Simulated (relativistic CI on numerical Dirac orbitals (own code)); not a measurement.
Calculated levels, Rg40+

Method of calculation: Dirac-Coulomb-Breit CI, orbitals from a KLI potential per configuration, model QED (radiative potential, 1s self-energy scaled to tabulated hydrogen-like ionisation energies up to Z = 110 and extrapolated), unscaled Slater integrals (own radial code, finite nucleus).

CI space (outside the closed core [Kr] 4d10 4f14): 5s2.5p6.5d3, 5s2.5p6.5d2.5f, 5s2.5p5.5d4, 5s2.5p6.5d2.5g, 5s2.5p6.5d2.6s, 5s.5p6.5d4, 5s2.5p6.5d.5f.6s, 5s2.5p6.5d2.6p, 5s.5p6.5d3.5f, 5s2.5p6.5d.5f.5g, 5s2.5p6.5d.5f2, 5s2.5p6.5f3, 5s2.5p6.5f2.5g, 5s2.5p6.5f2.6s, 5s2.5p6.5f2.6p, 5s2.5p6.5d.5g2, 5s2.5p6.5f.5g2, 5s2.5p6.5g3, 5s2.5p6.5g2.6s, 5s2.5p6.5g2.6p, 5s2.5p6.5d.6s2, 5s2.5p6.5f.6s2, 5s2.5p6.5g.6s2, 5s2.5p6.6s2.6p, 5s2.5p6.5d.5f.6p, 5s2.5p6.5f.5g.6p, 5s2.5p6.5f.6s.6p, 5s2.5p6.5f.6p2, 5p6.5d5, 5p5.5d6. Double excitations out of closed p, d and f shells are left out; levels of such configurations are missing from the list, as are those of other unlisted configurations, and high levels can miss mixing partners. These lack a partner that the ground configuration has and come out too high: 5s.5p6.5d3.5f.

The lowest level is 5s2.5p6.5d3 2D_3/2, with 42 % of that term; Hund's rules for 5s2.5p6.5d3 give 4F with J = 3/2, of which the calculation keeps J, while another term leads.

| No. | Configuration | Term | J | E (eV) | % | Lifetime (s) | jj configuration (%) |
| --- | --- | --- | --- | --- | --- | --- | --- |
| 1 | 5s2.5p6.5d3 | 2D | 3/2 | 0.000 | 42 |  | 5d3/2^3 (99) |
| 2 | 5s2.5p6.5d3 | 4F | 5/2 | 35.402 | 79 | 1.97e-06 | 5d3/2^2 5d5/2 (100) |
| 3 | 5s2.5p6.5d3 | 4P | 3/2 | 37.076 | 38 | 2.55e-06 | 5d3/2^2 5d5/2 (99) |
| 4 | 5s2.5p6.5d3 | 4P | 1/2 | 38.889 | 56 | 6.70e-06 | 5d3/2^2 5d5/2 (100) |
| 5 | 5s2.5p6.5d3 | 2G | 7/2 | 39.135 | 50 | 5.29e-04 | 5d3/2^2 5d5/2 (99) |
| 6 | 5s2.5p6.5d3 | 2H | 9/2 | 39.182 | 49 |  | 5d3/2^2 5d5/2 (100) |
| 7 | 5s2.5p6.5d3 | 2D | 5/2 | 46.749 | 50 | 2.66e-05 | 5d3/2^2 5d5/2 (99) |
| 8 | 5s2.5p6.5d3 | 4F | 7/2 | 73.689 | 71 | 1.16e-06 | 5d3/2 5d5/2^2 (99) |
| 9 | 5s2.5p6.5d3 | 4F | 9/2 | 75.632 | 48 | 1.96e-06 | 5d3/2 5d5/2^2 (99) |
| 10 | 5s2.5p6.5d3 | 4P | 3/2 | 76.555 | 40 | 1.05e-06 | 5d3/2 5d5/2^2 (100) |
| 11 | 5s2.5p6.5d3 | 2P | 1/2 | 77.557 | 56 | 1.55e-06 | 5d3/2 5d5/2^2 (100) |
| 12 | 5s2.5p6.5d3 | 4P | 5/2 | 77.794 | 47 | 1.82e-06 | 5d3/2 5d5/2^2 (99) |
| 13 | 5s2.5p6.5d3 | 2H | 11/2 | 78.959 | 100 | 5.07e-06 | 5d3/2 5d5/2^2 (100) |
| 14 | 5s2.5p6.5d3 | 2F | 5/2 | 81.193 | 44 | 3.15e-06 | 5d3/2 5d5/2^2 (99) |
| 15 | 5s2.5p6.5d3 | 2F | 7/2 | 81.293 | 75 | 3.99e-06 | 5d3/2 5d5/2^2 (99) |
| 16 | 5s2.5p6.5d3 | 2D | 3/2 | 87.563 | 84 | 2.33e-06 | 5d3/2 5d5/2^2 (99) |
| 17 | 5s2.5p6.5d3 | 2G | 9/2 | 113.757 | 47 | 1.02e-06 | 5d5/2^3 (99) |
| 18 | 5s2.5p6.5d3 | 2P | 3/2 | 117.580 | 45 | 9.84e-07 | 5d5/2^3 (99) |
| 19 | 5s2.5p6.5d3 | 2D | 5/2 | 120.809 | 57 | 8.77e-07 | 5d5/2^3 (99) |
| 20 | 5p5.5d4(3P) | 4P° | 3/2 | 162.989 | 20 | 5.81e-11 | 5p3/2^3 5d3/2^4 (97) |
| 21 | 5p5.5d4(3P) | 4D° | 5/2 | 195.210 | 27 | 5.97e-11 | 5p3/2^3 5d3/2^3 5d5/2 (97) |
| 22 | 5p5.5d4(5D) | 4P° | 1/2 | 198.524 | 27 | 3.45e-11 | 5p3/2^3 5d3/2^3 5d5/2 (98) |
| 23 | 5p5.5d4(3P) | 4D° | 7/2 | 198.910 | 24 | 6.30e-11 | 5p3/2^3 5d3/2^3 5d5/2 (96) |
| 24 | 5p5.5d4(3P) | 2D° | 3/2 | 199.130 | 26 | 6.63e-11 | 5p3/2^3 5d3/2^3 5d5/2 (98) |
| 25 | 5p5.5d4(3F) | 4F° | 9/2 | 199.156 | 28 | 7.26e-11 | 5p3/2^3 5d3/2^3 5d5/2 (97) |
| 26 | 5p5.5d4(3F) | 4G° | 11/2 | 201.418 | 31 | 1.40e-10 | 5p3/2^3 5d3/2^3 5d5/2 (98) |
| 27 | 5p5.5d4(1G) | 2G° | 7/2 | 201.921 | 22 | 4.72e-11 | 5p3/2^3 5d3/2^3 5d5/2 (96) |
| 28 | 5p5.5d4(1G) | 2F° | 5/2 | 203.765 | 23 | 5.68e-11 | 5p3/2^3 5d3/2^3 5d5/2 (97) |
| 29 | 5p5.5d4(3F) | 4D° | 3/2 | 205.182 | 22 | 4.50e-11 | 5p3/2^3 5d3/2^3 5d5/2 (94) |
| 30 | 5p5.5d4(3F) | 4D° | 5/2 | 206.413 | 24 | 4.77e-11 | 5p3/2^3 5d3/2^3 5d5/2 (96) |
| 31 | 5p5.5d4(3F) | 2G° | 9/2 | 207.927 | 32 | 1.40e-10 | 5p3/2^3 5d3/2^3 5d5/2 (97) |
| 32 | 5p5.5d4(3F) | 4F° | 7/2 | 208.882 | 24 | 9.18e-11 | 5p3/2^3 5d3/2^3 5d5/2 (97) |
| 33 | 5p5.5d4(1G) | 2F° | 5/2 | 212.081 | 32 | 2.20e-12 | 5p3/2^3 5d3/2^3 5d5/2 (78) |
| 34 | 5p5.5d4(1F) | 2D° | 3/2 | 216.018 | 33 | 1.43e-12 | 5p3/2^3 5d3/2^3 5d5/2 (76) |
| 35 | 5p5.5d4(5D) | 4D° | 1/2 | 216.295 | 33 | 9.32e-13 | 5p3/2^3 5d3/2^3 5d5/2 (85) |
| 36 | 5p5.5d4(5D) | 6D° | 7/2 | 231.455 | 31 | 5.01e-11 | 5p3/2^3 5d3/2^2 5d5/2^2 (94) |
| 37 | 5p5.5d4(5D) | 6D° | 9/2 | 232.122 | 29 | 1.09e-10 | 5p3/2^3 5d3/2^2 5d5/2^2 (96) |
| 38 | 5p5.5d4(5D) | 6D° | 3/2 | 233.579 | 22 | 3.33e-11 | 5p3/2^3 5d3/2^2 5d5/2^2 (94) |
| 39 | 5p5.5d4(5D) | 4P° | 1/2 | 234.026 | 33 | 8.21e-11 | 5p3/2^3 5d3/2^2 5d5/2^2 (99) |
| 40 | 5p5.5d4(3F) | 4G° | 11/2 | 234.776 | 33 | 1.37e-10 | 5p3/2^3 5d3/2^2 5d5/2^2 (98) |
| 41 | 5p5.5d4(5D) | 4F° | 5/2 | 235.520 | 24 | 7.25e-11 | 5p3/2^3 5d3/2^2 5d5/2^2 (96) |
| 42 | 5p5.5d4(3D) | 4D° | 7/2 | 235.900 | 29 | 4.02e-11 | 5p3/2^3 5d3/2^2 5d5/2^2 (93) |
| 43 | 5p5.5d4(3F) | 4D° | 5/2 | 236.721 | 37 | 2.53e-11 | 5p3/2^3 5d3/2^2 5d5/2^2 (86) |
| 44 | 5d2(3F).5f | 4H° | 7/2 | 236.768 | 39 | 1.43e-10 | 5d3/2^2 5f5/2 (87) |
| 45 | 5p5.5d4(3H) | 4I° | 13/2 | 237.014 | 45 | 9.27e-11 | 5p3/2^3 5d3/2^2 5d5/2^2 (99) |

Energies count from the lowest computed level; ° marks odd parity; lifetimes are radiative, by E1, M1, E2, M2, E3 decay to levels of this space only; some are left blank where a channel outside the calculation adds to the decay or the decay crosses a small, uncertain gap. Percentages are summed over parent terms; the parents shown are those of the largest component, closed shells are left out there. Filled j subshells are mostly left out of the jj labels.

The mean weight of the leading LS term, summed over parents, in these 45 levels is 41 %, and that of the leading jj configuration (from the same eigenvectors) 96 %, so jj coupling describes them better and the LS labels are nominal.

At this charge energies of transitions that change n are usually good to better than 1 %, and those within a shell (Δn = 0) to a few per cent. Terms inside the open d or f shell come out 10 to 20 % too wide with unscaled integrals.

LS names give the leading component of a level, which can be under half, so a name can repeat, a term be missing and a line seem to break the LS rules.

The run behind this took 3.4 s on one thread of Arm Neoverse V1. The host was shared, so the time is rough.
